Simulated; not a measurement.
System: CH₃I₂Si (charge 0, doublet). It need not be the lowest isomer of its formula. 
Geometry from a B3LYP-D3(BJ)/def2-TZVP optimisation:
```
C
H 1 1.0908
H 1 1.0908 2 109.49
H 1 1.0915 2 109.02 3 -119.19
Si 1 1.8808 2 109.76 4 -120.27
I 5 2.4740 1 108.83 2 59.15
I 5 2.4740 1 108.83 2 -179.53
```
Charge 0, spin multiplicity 2.

Basis-set convergence of Hartree-Fock and CCSD(T) correlation energies (hartree) with the program. Valence correlation only, unless marked. Open shells are spin-unrestricted. Spin-orbit coupling is left out. The frozen core is the preceding noble-gas configuration, with the filled d and f shells of earlier blocks. Past Kr the def2 sets carry scalar-relativistic core potentials.

```csv
basis,functions,E(HF),"E(corr, CCSD(T))"
def2-SVP,99,-921.79172,-0.46958
def2-TZVPP,215,-921.95993,-0.62203
def2-QZVPP,381,-921.97282,-0.68139
```

Extrapolating the two largest sets (X = 3 and 4) as X^-3: E(corr) = (64·(-0.68139) - 27·(-0.62203))/37 = -0.7247 Eh, an estimate of the basis-set limit. The largest set recovers 94.0 % of it, the smallest 64.8 %.
